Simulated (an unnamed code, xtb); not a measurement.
One start relaxed at several levels (xtb for GFN2-xTB, else the unnamed code in def2-TZVP; the unnamed code runs unrestricted): H7Si3 (intended: SMILES [SiH3][SiH][SiH3]), bond Si1-H6 stretched by 1.4 A.

```xyz
10

Si    -0.2182     1.5950    -1.0806
Si     0.0486    -0.6319    -0.5964
Si     0.2655    -1.4401     1.5381
H      0.9718     2.3704    -1.4591
H     -0.7652     2.2575     0.1095
H     -2.1084     1.9963    -3.2021
H      0.9764    -1.2956    -1.5403
H      1.5474    -2.0320     1.9258
H     -0.7423    -2.4726     1.8183
H      0.0239    -0.3474     2.4868
```
Charge 0, spin multiplicity 2.

Bonds are judged by distance (1.2 times the sum of covalent radii, 1.32 for bridging hydrogen, 1.5 where pieces are held stiffly; atoms across a flat four-ring of two O, N, S or halogen bridges, and doubly bridged s-block atoms, are not joined).

The multiplicity alone is fixed; the levels may sit in different spatial states.

| level | first stationary point | lowering from it (kcal/mol) | final structure | point group | Si–Si bonds (Å) | Si–H bonds (Å) | lowest mode (cm⁻¹) | rough cost (core-s, shared machine) |
|---|---|---|---|---|---|---|---|---|
| GFN2-xTB | minimum | 0.0 | same bonds | Cs | 2.294 | 1.467 to 1.480 | 54 | - |
| PBE | minimum | 0.0 | same bonds | Cs | 2.334 | 1.496 to 1.502 | 70 | 400 |
| B3LYP (VWN5) | minimum | 0.0 | same bonds | Cs | (withheld) | (withheld) | 71 | 600 |

Question: Estimate the withheld B3LYP (VWN5) entries.

Answer: 
- B3LYP (VWN5), Si–Si bonds (Å): 2.339
- B3LYP (VWN5), Si–H bonds (Å): 1.483 to 1.489

GFN2-xTB: This xTB method has no spin polarisation; the multiplicity only sets the occupations.
PBE, B3LYP (VWN5): At the end point <S²> = 0.75.
